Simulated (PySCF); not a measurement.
## Simulated characterisation data

[PySCF 2.14.0 with density-fitted response routines: shieldings: GIAO PBE0/pcSseg-1; coordinates at the GFN2-xTB level; relativity neglected; no solvent; averaged over atoms made equivalent by symmetry, fast rotation or ring inversion; one computed conformer]

Scale: TMS for 1H (σref 31.72) and 13C (σref 186.93) (reference shieldings calculated alike). Splittings of carbon signals by F and P are missing where no couplings were computed. Where no couplings were computed, multiplicities follow the n + 1 count of equivalent neighbours, and m marks all less simple cases (inequivalent or close neighbours, rings, F or P nearby). Shifts are as computed. Against solution values, carbons near 30 ppm lie about +3 ppm off and those near 130 ppm about +5 ppm; carbons on Cl a further +6 ppm. Of 1211 compounds with measured shifts, 218 miss one by over three times the rms of a fit or turn the order of signals round; such compounds aren't used in these exercises. Carbons bonded to Cl come out too deshielded. OH and NH positions are gas-phase values without hydrogen bonding to other molecules.

Compound 1 (C$_{6}$H$_{4}$ClO$_{3}$P). 1H NMR (400 MHz, computed): δ 9.98 (m, 1H), 2.74 (s, 3H). 13C{1H} NMR (computed): δ 196.9 (C), 192.0 (C), 182.9 (CH), 164.2 (C), 158.7 (C), 31.3 (CH3). Structure: SMILES CC(=O)c1oc(C=O)pc1Cl.

Compound 2 (C$_{4}$H$_{10}$OSi$_{2}$). 1H NMR (400 MHz, computed): δ 6.10 (m, 1H), 5.82 (m, 1H), 5.02 (m, 1H), 4.98 (m, 1H), 4.89 (m, 1H), 4.42 (m, 1H), 2.53 (m, 1H), 2.10 (m, 1H), 1.68 (m, 1H), 1.15 (br s, 1H). 13C{1H} NMR (computed): δ 153.9, 113.1, 33.0, 28.7. Structure: `C=C[C@@H]1C[Si@@H](O)[SiH2]1`.

Of two timed runs behind this (PBE0/pcSseg-1 NMR shielding; inputs of 15 to 17 atoms), the shorter needed 1.8 min of wall time and the longer 2 min, on one thread of Intel Xeon at 2.5 GHz (where recorded). Some hosts were shared with other jobs, which can slow a run.
